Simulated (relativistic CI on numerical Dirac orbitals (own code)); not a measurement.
One change at a time: Rf XCV

Base calculation: Dirac-Coulomb-Breit CI, separate exchange-only KLI orbitals for each configuration, QED by a radiative potential, unscaled Slater integrals.

Configurations in the expansion (outside the closed core 1s2): 2s²2p⁶, 2s²2p⁵3s, 2s²2p⁵3p, 2s²2p⁵3d, 2s2p⁶3s, 2s2p⁶3p, 2s²2p⁵4s, 2s2p⁶3d, 2s²2p⁵4p, 2s²2p⁵4d, 2s²2p⁵4f, 2s²2p⁴3s², 2s²2p⁴3s3p, 2s²2p⁵5s, 2s²2p⁴3s3d, 2s²2p⁵5p, 2s²2p⁴3p², 2s²2p⁵5d, 2s²2p⁵5f, 2s²2p⁵5g, 2s²2p⁴3p3d, 2s2p⁶4s, 2s2p⁵3s², 2s²2p⁴3d², 2s2p⁶4p, 2s2p⁶4d, 2s2p⁵3s3p, 2s2p⁶4f, 2s2p⁵3s3d, 2s2p⁵3p², 2s2p⁵3p3d, 2s2p⁶5s, 2s2p⁶5p, 2s2p⁶5d, 2s2p⁶5f, 2s2p⁶5g. Levels of other configurations are missing.

Variants: (1) configuration mixing switched off; (2) Breit term removed. Shifts of the energy above 2s²2p⁶ ¹S0, in eV, for the lowest level and the first level of each name with at least 55 % of one term (blank where a level changes its place among those of its configuration and J or its character, or is not in the variant):

```tsv
Level	Base	Δ(1)	Δ(2)
2s²2p⁶ ¹S0	0.0	0.0	0.0
2s²2p⁵3s ³P°2	16116.7	-0.8	+53.3
2s²2p⁵3s ¹P°1	16131.5	-0.8	+52.0
2s²2p⁵3p ³D3	18444.0	-1.3	+59.9
2s²2p⁵3p ¹P1	18446.0	-1.0	+57.7
2s²2p⁵3p ³P2	18466.8	-1.3	+54.2
2s²2p⁵3p ¹S0	18561.9	+0.4	+48.4
2s²2p⁵3d ³P°0	18692.1	-1.1	+47.8
2s²2p⁵3d ³P°1	18705.2	-1.2	+57.7
2s²2p⁵3d ³F°4	19106.5	-1.6	+72.1
2s²2p⁵3d ³D°3	19134.9	-1.6	+66.3
2s²2p⁵3d ¹P°1	19174.7	-1.2	+69.7
2s²2p⁵3s ³P°0	23439.3	-1.1	+126.7
2s²2p⁵3s ³P°1	23441.4	-1.8	+132.1
2s²2p⁵3p ³D1	23684.2	-1.8	+119.3
2s²2p⁵3p ³P0	23781.7	+2.6	+107.4
2s²2p⁵4s ³P°2	23974.1	-3.3	+65.1
2s²2p⁵4s ¹P°1	23978.9	-3.2	+64.6
2s2p⁶3s ³S1	24284.9	-0.8	+66.6
2s2p⁶3s ¹S0	24353.8	-1.5	+60.8
2s2p⁶3p ³P°1	24548.2	-1.3	+52.9
2s2p⁶3p ³P°0	24552.8	-2.4	+43.3
```

At this charge energies of transitions that change n are usually good to better than 1 %, and those within a shell (Δn = 0) to a few per cent.

Ionisation energy from the two ground configurations alone: base 33062 eV; Breit term removed 33137.6 eV. The NIST ASD value (theoretical) is 33100 eV.

LS names give the leading component of a level, which can be under half, so a name can repeat, a term be missing and a line seem to break the LS rules.

Run times: 3 timed runs behind this took 0.73 to 1.9 s of wall time each, on one thread (processor not recorded).
